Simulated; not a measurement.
Species: Pu. Configuration: [Hg] 5f6 6p4 7s2 7p2 (not the ground configuration).

Method: Dirac Kohn-Sham, LDA (Slater exchange, Perdew-Wang correlation), spin-unpolarised, spherical densities, finite nucleus; open shells fill j = l - 1/2 first; Fermi nuclear charge, rms radius 5.8948 fm; computed with a radial shooting solver on a logarithmic mesh with Libxc functionals.

Energy parts (eV):
total: -806913.98
kinetic: 997945.56
electron-nucleus: -2091439.46
Hartree: 299722.36
exchange-correlation: -13142.45

Orbitals (lengths in bohr, moments of r in powers of bohr; r(max) is where P^2 peaks):
orbital  occ.  eigenvalue (eV)    r(max)  small-component weight
1s1/2       2        -121788.6  0.007824                1.34e-01
2s1/2       2        -22940.97   0.04703                3.17e-02
2p1/2       2        -22171.53   0.03332                3.19e-02
2p3/2       4        -17915.06   0.04252                2.67e-02
3s1/2       2        -5835.354    0.1328                1.09e-02
3p1/2       2        -5477.832    0.1227                1.09e-02
3p3/2       4        -4491.727    0.1409                9.36e-03
3d3/2       4        -3917.033    0.1081                9.25e-03
3d5/2       6        -3719.127    0.1129                8.88e-03
4s1/2       2        -1508.805    0.2953                3.99e-03
4p1/2       2        -1345.391    0.2907                3.90e-03
4p3/2       4        -1085.253    0.3260                3.31e-03
4d3/2       4        -822.8128    0.3133                3.10e-03
4d5/2       6        -775.2640    0.3233                2.96e-03
4f5/2       6        -429.5887    0.2732                2.62e-03
4f7/2       8        -416.9645    0.2776                2.56e-03
5s1/2       2        -342.9657    0.6095                1.32e-03
5p1/2       2        -278.1079    0.6252                1.22e-03
5p3/2       4        -214.5896    0.6981                1.01e-03
5d3/2       4        -119.1406    0.7507                8.10e-04
5d5/2       6        -109.7193    0.7745                7.63e-04
5f5/2       6         -10.3014    0.9832                3.55e-04
5f7/2       0          -9.2121     1.003                3.38e-04
6s1/2       2         -56.8467     1.293                3.21e-04
6p1/2       2         -37.7699     1.404                2.60e-04
6p3/2       2         -27.2092     1.599                1.98e-04
6d3/2       0          -6.2454     2.130                9.01e-05
6d5/2       0          -5.4764     2.228                8.13e-05
7s1/2       2          -6.8380     3.128                5.14e-05
7p1/2       2          -3.2395     3.795                3.20e-05
7p3/2       0          -2.1861     4.431                2.34e-05

The highest occupied level is 7p1/2 at -3.239 eV. The configuration is held as typed, so some empty levels lie below it. The density falls to 0.001 e/bohr^3 at r = 5.70 bohr.

Cost: the calculation behind this took 0.23 s of wall time on one thread (processor not recorded).
